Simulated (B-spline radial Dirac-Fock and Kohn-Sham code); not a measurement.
**Electron momentum distribution of Bk: Compton profiles**

System: the free berkelium atom, [Rn] 5f9 6d1 7s1 (an excited configuration).

Input file task.json (cfg lists n, l and occupation; rrms is the nuclear radius in fm):

```json
{"items": [{
  "Z": 97,
  "q": 0,
  "cfg": [[1, 0, 2], [2, 0, 2], [2, 1, 6], [3, 0, 2], [3, 1, 6], [3, 2, 10], [4, 0, 2], [4, 1, 6], [4, 2, 10], [4, 3, 14], [5, 0, 2], [5, 1, 6], [5, 2, 10], [5, 3, 9], [6, 0, 2], [6, 1, 6], [6, 2, 1], [7, 0, 1]],
  "A": 247,
  "rrms": 5.8153,
  "do": ["scatter"],
  "s": [0.0, 0.05, 0.1, 0.15, 0.2, 0.25, 0.3, 0.35, 0.4, 0.45, 0.5, 0.6, 0.7, 0.8, 0.9, 1.0, 1.1, 1.2, 1.4, 1.6, 1.8, 2.0, 2.5, 3.0, 3.5, 4.0, 5.0, 6.0],
  "pz": [0, 0.1, 0.2, 0.3, 0.4, 0.5, 0.6, 0.8, 1.0, 1.2, 1.4, 1.6, 1.8, 2.0, 2.5, 3.0, 4.0, 5.0, 7.0, 10.0, 15.0, 20.0, 30.0, 40.0, 60.0, 100.0],
  "hv_scatter": [1000, 2000, 5000, 8047.8, 17479.3, 30000, 200000, 1000000]
}]}
```

Command: `python xray_run.py task.json out`

Calculated with a B-spline atomic structure program, using the impulse approximation on Dirac-Fock orbitals of the configuration average with a finite nucleus. pz is in atomic units of momentum; subshell profiles are per electron, for a selection of subshells; open shells are spread over both j values by their weights.

```
 pz   J total   J 3d3/2   J 5d3/2   J 6d3/2   J 7s1/2
  0     12.75    0.0227     0.129     0.763      1.92
0.1     12.47    0.0227     0.129     0.763      1.65
0.2     11.82    0.0227     0.129     0.749      1.07
0.3     11.12    0.0227     0.129     0.688     0.535
0.4     10.55    0.0227     0.129     0.578     0.223
0.5     10.11    0.0227     0.129     0.455    0.0957
0.6     9.716    0.0227     0.129     0.344    0.0616
0.8     8.961    0.0227     0.129     0.190    0.0568
  1     8.208    0.0227     0.129     0.103    0.0445
1.2     7.524    0.0227     0.128    0.0564    0.0271
1.4     6.952    0.0227     0.127    0.0308    0.0143
1.6     6.492    0.0227     0.125    0.0167   0.00732
1.8     6.116    0.0227     0.122   0.00916   0.00425
  2     5.793    0.0227     0.117   0.00525   0.00325
2.5     5.069    0.0227     0.102   0.00231   0.00302
  3     4.371    0.0227    0.0825   0.00212   0.00240
  4     3.200    0.0227    0.0429   0.00165  0.000768
  5     2.497    0.0227    0.0179  0.000786  0.000343
  7     1.828    0.0225   0.00566  0.000166  0.000255
 10     1.170    0.0215   0.00450  0.000129  4.95e-05
 15    0.5856    0.0174  0.000799  2.41e-05  3.00e-05
 20    0.3371    0.0117  0.000398  1.10e-05  6.90e-06
 30    0.1376   0.00382  0.000247  6.94e-06  3.56e-06
 40   0.06699   0.00109  8.11e-05  2.29e-06  1.36e-06
 60   0.02227  0.000106  7.98e-06    < 1e-6    < 1e-6
100  0.005450  3.01e-06    < 1e-6    < 1e-6    < 1e-6
```

J(0) = 12.75. The 7s1/2 subshell gives the largest part, 15 %.

Mean momentum ⟨p⟩ by subshell (a.u.): 1s1/2 124, 2s1/2 43.9, 2p1/2 56.7, 2p3/2 44.0, 3s1/2 21.5, 3p1/2 25.6, 3p3/2 21.8, 3d3/2 26.2, 3d5/2 25.1, 4s1/2 11.6, 4p1/2 13.0, 4p3/2 11.5, 4d3/2 13.0, 4d5/2 12.5, 4f5/2 13.8, 4f7/2 13.6, 5s1/2 5.90, 5p1/2 6.35, 5p3/2 5.61, 5d3/2 5.73, 5d5/2 5.52, 5f5/2 4.33, 5f7/2 4.18, 6s1/2 2.44, 6p1/2 2.46, 6p3/2 2.01, 6d3/2 0.959, 6d5/2 0.901, 7s1/2 0.546.
